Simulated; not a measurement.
A set of 12 reactions (redistribution), with CCSD(T)/CBS values in kJ/mol:

```json
{"reaction": "`S[SiH]1BO1` + `[SiH3][GeH2][Cl]` → `[SiH3][SiH]1BO1` + `[SH][GeH2][Cl]`", "ΔE": "31.3"}
{"reaction": "`CBI` + `FCN[SiH2]F` → `CB(F)I` + `FCN[SiH3]`", "ΔE": "15.8"}
{"reaction": "`[OH][Al]1[O][SiH2]1` + `C[CH2][Mg][Br]` → `[Br][Al]1[O][SiH2]1` + `C[CH2][Mg][OH]`", "ΔE": "61.3"}
{"reaction": "`CBBC` + `F[SiH]1[CH2][GeH2]1` → `CBBF` + `C[SiH]1[CH2][GeH2]1`", "ΔE": "-5.4"}
{"reaction": "`F[SiH]1C=N1` + `C=[CH][Al]([F])[SiH3]` → `[SiH3][SiH]1C=N1` + `C=[CH][Al]([F])[F]`", "ΔE": "-57.7"}
{"reaction": "`F[SiH](F)Br` + `C[NH][Al]([F])[F]` → `CN[SiH](F)Br` + `[F][Al]([F])[F]`", "ΔE": "-11.9"}
{"reaction": "`CN(C)B(F)S` + `[SiH3][O][Ge][Cl]` → `FB(S)O[SiH3]` + `C[N](C)[Ge][Cl]`", "ΔE": "8.5"}
{"reaction": "`CC1=CC(C(F)(F)F)=[O+][Ti-]([F])([F])([Cl])[O]1` + `[CH3][Ti]([F])([F])[F]` → `[CH3][Ti]([F])([F])[Cl]` + `CC1=CC(C(F)(F)F)=[O+][Ti-]([F])([F])([F])[O]1`", "ΔE": "-3.5"}
{"reaction": "`N[SiH2]O[Si](N)(O)O` + `[CH3][Ga]([F])[SiH3]` → `N[SiH2][Ga]([F])[SiH3]` + `CO[Si](N)(O)O`", "ΔE": "222.8"}
{"reaction": "`O[Si@H](Cl)C[Si@@H](O)F` + `C=C[SiH](C)O` → `C=C[Si@H](O)[Si@@H](O)Cl` + `CC[SiH](O)F`", "ΔE": "97.0"}
{"reaction": "`[OH][GeH]([F])[CH2]Cl` + `C=[Se]` → `[OH][GeH2][F]` + `ClCC=[Se]`", "ΔE": "8.3"}
{"reaction": "`N#[C][Ge]([F])([Cl])[Cl]` + `O=C=N[Si](Cl)(Cl)Cl` → `O=C=[N][Ge]([F])([Cl])[Cl]` + `N#C[Si](Cl)(Cl)Cl`", "ΔE": "24.1"}
```

Computed with an electronic-structure code on PBE0-D4/def2-TZVP structures; ΔE is electronic, products minus reactants. CCSD(T)/CBS adds triple-zeta CCSD(T) − MP2 to the extrapolated MP2 energy (def2 sets, frozen cores). This one scheme is used for every species. DFT in def2-TZVPP. B3LYP here is the variant with VWN-RPA as its local correlation; programs differ in this. def2 core potentials past Kr. For Br, Ga, Ge, I, Mg, Se, Ti outer-core shells are correlated without core-valence functions, which leaves a few kJ/mol of doubt a bond. Scalar relativity is left out up to krypton. One conformer a species, not always the lowest.

(1) Give the mean, mean absolute and largest difference (level minus CCSD(T)/CBS, kJ/mol) for: PBE-D4, PBE0-D4, B3LYP-D4, ωB97M-V, B2PLYP, PBE, PBE0, HF/def2-TZVPP, SCS-MP2/def2-TZVPP, CCSD/def2-TZVPP, CCSD(T)/def2-TZVPP, HF/def2-QZVPP, MP2/def2-QZVPP, HF/CBS(def2). (An estimate is asked.)

The largest T1 diagnostic in the set is 0.022, for `[CH3][Ti]([F])([F])[F]` (customary mark 0.02).

CCSD(T)/CBS is a level of theory with its own doubt, and the functionals carry their triple-zeta basis error, so these figures describe this set and don't rank the functionals.

## Answers

(1) Computed: 
```json
{"level": "PBE-D4", "mean": "-5.6", "mean absolute": "6.8", "largest": "-28.7"}
{"level": "PBE0-D4", "mean": "-3.0", "mean absolute": "5.4", "largest": "-19.1"}
{"level": "B3LYP-D4", "mean": "-1.7", "mean absolute": "4.5", "largest": "-13.8"}
{"level": "ωB97M-V", "mean": "1.7", "mean absolute": "3.6", "largest": "-7.4"}
{"level": "B2PLYP", "mean": "-0.5", "mean absolute": "2.9", "largest": "-6.1"}
{"level": "PBE", "mean": "-5.6", "mean absolute": "7.4", "largest": "-32.2"}
{"level": "PBE0", "mean": "-2.9", "mean absolute": "5.9", "largest": "-22.1"}
{"level": "HF/def2-TZVPP", "mean": "3.0", "mean absolute": "6.5", "largest": "19.5"}
{"level": "SCS-MP2/def2-TZVPP", "mean": "0.0", "mean absolute": "1.8", "largest": "4.6"}
{"level": "CCSD/def2-TZVPP", "mean": "0.4", "mean absolute": "2.2", "largest": "5.1"}
{"level": "CCSD(T)/def2-TZVPP", "mean": "-0.5", "mean absolute": "1.8", "largest": "-4.1"}
{"level": "HF/def2-QZVPP", "mean": "3.2", "mean absolute": "6.6", "largest": "19.4"}
{"level": "MP2/def2-QZVPP", "mean": "0.7", "mean absolute": "3.3", "largest": "13.5"}
{"level": "HF/CBS(def2)", "mean": "3.2", "mean absolute": "6.6", "largest": "19.4"}
```

Wall-clock times of runs on species here (4 to 18 atoms): PBE-D4/def2-TZVPP single point (48 runs), 0.35 to 8.5 s each on 2 to 11 threads, plus one NVIDIA H100 GPU for 8 of the runs; B3LYP-D4/def2-TZVPP single point (48 runs), 0.45 to 16 s each on 2 to 11 threads, plus one NVIDIA H100 GPU for 8 of the runs; wB97M-V/def2-TZVPP single point (48 runs), 0.95 to 29 s each on 2 to 11 threads, plus one NVIDIA H100 GPU for 8 of the runs; MP2/def2-QZVPP single point (43 runs), 3.4 to 67 s each on 2 to 11 threads, plus one NVIDIA H100 GPU for 9 of the runs; PBE0-D4/def2-TZVP relaxation (48 runs), 1.9 s to 2.3 min each on 2 to 11 threads, plus one NVIDIA H100 GPU for 9 of the runs; PBE0-D4/def2-TZVP vibrational analysis (32 runs), 11 s to 8.3 min each on 2 to 4 threads. They ran on various AMD EPYC, Arm Neoverse and Intel Xeon processors (where recorded). Some hosts and some GPUs were shared, and the program was a development build.
